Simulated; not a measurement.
Reactions of C4H10Cl2GaN, SMILES `CC(C)(C)[NH][Ga]([Cl])[Cl]`.

Gas-phase electronic energies from the program, PBE0-D4/def2-TZVP geometries. CBS: MP2 limit from def2 TZ/QZ plus the TZ coupled-cluster correction, frozen cores. This one scheme is used for every species. Elements past krypton have def2 core potentials. For Ga, I outer-core shells are correlated without core-valence functions, which leaves a few kJ/mol of doubt a bond. Scalar relativity is left out up to krypton. Each species was taken in one conformer, which may not be the lowest.

Problem. Order these by ΔE at CCSD(T)/CBS, lowest first. (Estimate.)
A. `CC(C)(C)[NH][Ga]([Cl])[Cl]` + HI → `[Cl][Ga]([Cl])[I]` + `CC(C)(C)N`
B. `CC(C)(C)[NH][Ga]([Cl])[Cl]` + `CC(=N)N` → `CNC(C)=N` + `CC(C)[NH][Ga]([Cl])[Cl]`
C. `CC(C)(C)[NH][Ga]([Cl])[Cl]` + CH₃NH₂ → `C[NH][Ga]([Cl])[Cl]` + `CC(C)(C)N`
D. `CC(C)(C)[NH][Ga]([Cl])[Cl]` + HCl → `[Cl][Ga]([Cl])[Cl]` + `CC(C)(C)N`

Solution. A (-76.3 kJ/mol), D (-56.0 kJ/mol), C (-0.8 kJ/mol), B (+28.5 kJ/mol).

Largest T1 diagnostic: 0.012, for `CC(=N)N`.

Wall-clock times of runs on species here: PBE0-D4/def2-TZVP vibrational analysis (9 runs), 1.5 s to 5.1 min each. They ran on 2 to 4 threads of various AMD EPYC, Arm Neoverse and Intel Xeon processors (where recorded), plus one NVIDIA H100 GPU for one of the runs. Some shared hosts and GPUs; development build.
